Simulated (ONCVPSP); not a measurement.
# Building the ONCV potential for thorium (Th) (PBE, scalar-relativistic).

```json
{
 "Element": "Th (Z = 90)",
 "Generator": "ONCVPSP 4.0.1",
 "Type": "optimised norm-conserving Vanderbilt (ONCV)",
 "Functional": "PBE",
 "Relativity": "scalar-relativistic",
 "Frozen core": "[Xe] 4f14 5d10",
 "Valence charge": "12",
 "Reference configuration": "6s2 6p6 6d2 7s1 7p1",
 "Partial waves": "6s+7s: rc 1.90 bohr, ncon 3, nbas 8, qcut 5.8 1/bohr, 2 projectors; 6p+7p: rc 3.10 bohr, ncon 5, nbas 9, qcut 4.4 1/bohr, 3 projectors, debl 2 Ha; 6d: rc 2.95 bohr, ncon 3, nbas 6, qcut 2.7 1/bohr, 1 projector; f scattering state at 0.02 Ha: rc 2.65 bohr, ncon 4, nbas 7, qcut 4.5 1/bohr, 2 projectors, debl 3.1 Ha",
 "Local potential": "polynomial inside 1.55 bohr (lpopt 5, dvloc0 0 Ha)",
 "Core correction": "Teter function, fcfact 3.25, rcfact 1.5"
}
```

(1) Does the generator finish with these settings?

Answers

(1) No. ONCVPSP 4.0.1 stopped with "ERROR pspot: first pseudo wave function has node, program will stop": the optimised pseudo-wave of the first projector has a node, so the radial equation cannot be inverted for a potential. It happened in the s channel.

The ONCVPSP run behind this lasted 0.2 s of wall time on one thread (processor not recorded).
